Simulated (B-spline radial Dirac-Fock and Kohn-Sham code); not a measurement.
## Satellites and hypersatellites of the K lines of Pa⁵⁺

System: protactinium as Pa⁵⁺, [Xe] 4f14 5d10 6s2 6p6, inside a Watson sphere of charge -5 and radius 3 Å (a model of the Madelung potential; inside it an electron's potential energy is raised by 24.0 eV).

Input of the calculation (task.json; shells as n, l, electrons):

```json
{"items": [{
  "Z": 91,
  "q": 5,
  "cfg": [[1, 0, 2], [2, 0, 2], [2, 1, 6], [3, 0, 2], [3, 1, 6], [3, 2, 10], [4, 0, 2], [4, 1, 6], [4, 2, 10], [4, 3, 14], [5, 0, 2], [5, 1, 6], [5, 2, 10], [6, 0, 2], [6, 1, 6]],
  "A": 231,
  "rrms": 5.6995,
  "watson": [-5, 3.0],
  "do": ["binding", "quiet", "double"]
}]}
```

Launch: `python xray_run.py task.json out`

These are calculated numbers from an atomic code on a B-spline grid; the model is multi-electron Dirac-Fock with separately optimised hole states, Breit and Lamb-shift corrections added in first order. Each two-hole energy is an average over J within one jj subconfiguration, not an observable level; in light atoms, where LS coupling holds, the j-resolved values are not observed lines, and for a K spectator the Kα1 hypersatellite is nearly forbidden. Electron correlation is not included.

Lines without a spectator: Kα2 (K-L2) 92279.7 eV, Kα1 (K-L3) 95862.2 eV, Kβ3 (K-M2) 107580.9 eV, Kβ1 (K-M3) 108411.3 eV. Shifts in eV with one spectator hole (a dash: not computed, or left out as unreliable):

| spectator hole | Kα2 | Kα1 | Kβ3 | Kβ1 |
| --- | --- | --- | --- | --- |
| K (1s) | +1374.1 | +1541.6 | +1798.3 | +1838.6 |
| L2 (2p1/2) | +192.7 | +278.5 | – | +483.0 |
| L3 (2p3/2) | +111.0 | +134.8 | +304.2 | – |
| M2 (3p1/2) | – | +47.6 | +81.2 | +97.5 |
| M3 (3p3/2) | +18.56 | – | +57.2 | +60.3 |
| M4 (3d3/2) | +5.27 | +2.68 | – | – |
| M5 (3d5/2) | -1.12 | +4.48 | – | – |
